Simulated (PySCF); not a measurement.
PySCF input:

```python
from pyscf import gto, scf, dft

mol = gto.M(
    atom='''
    Si   -0.00000000   -0.00000000   -0.10196874
    H     0.00000000    0.00000000    1.42756239
    ''',
    basis='def2-tzvpd',
    charge=0,
    spin=1,
    symmetry='C2v',
    verbose=4,
)

mf = dft.UKS(mol, xc='tpssh').density_fit(auxbasis='def2-universal-jkfit')
mf.grids.level = 3
mf.conv_tol = 1e-9
mf.max_cycle = 100
mf.max_memory = 1500
mf.kernel()
if not mf.converged:
    mf = mf.newton()
    mf.kernel(mf.make_rdm1())
mf.analyze()
```

Task: What final total energy does it print?

Result: -290.00539 Eh (TPSSh/def2-TZVPD).
